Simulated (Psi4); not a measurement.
C₄H₉NO, charge -1, doublet, geometry from GFN2-xTB (a state made from the parent by changing its charge; the spin is typed, not shown lowest) (a gas-phase anion, which may not be bound at this level).

Input for Psi4:
```
memory 2 GB

molecule mol {
-1 2
  C    -1.328049    0.286547   -0.997394
  N    -0.547166    0.483784    0.214358
  C    -1.273710   -0.027654    1.354595
  C     0.786134   -0.174159    0.135775
  C     1.785284    0.758360   -0.530037
  O     0.853732   -1.463582   -0.026328
  H    -2.295081    0.805762   -0.921125
  H    -0.773652    0.705456   -1.837551
  H    -1.520227   -0.779714   -1.204859
  H    -0.693187    0.178023    2.255152
  H    -1.441276   -1.116747    1.296967
  H    -2.249950    0.470507    1.436966
  H     2.796625    0.382958   -0.361756
  H     1.657612    0.856157   -1.627771
  H     1.701478    1.761201   -0.103538
}

set basis def2-svp
set reference uks
set scf_type pk
set puream true
set d_convergence 1e-8
set dft_radial_points 99
set dft_spherical_points 590

energy('wb97x')
print_variables()
```

Problem. Give the total energy at the level WB97X/def2-SVP run with Psi4.

Solution. -287.4656 Eh

Problem. What number of basis functions does WB97X/def2-SVP give?

Solution. 129

Problem. What <S^2> does WB97X/def2-SVP give?

Solution. 0.754

Problem. Compute the nuclear repulsion energy from the geometry, on which alone it depends.

Solution. 248.2868 Eh

A gas-phase anion may not be bound at this level; its total energy and <S^2> then depend strongly on the basis.

The total energy and <S^2> belong to the state on which the SCF converged, which isn't shown to be the lowest.
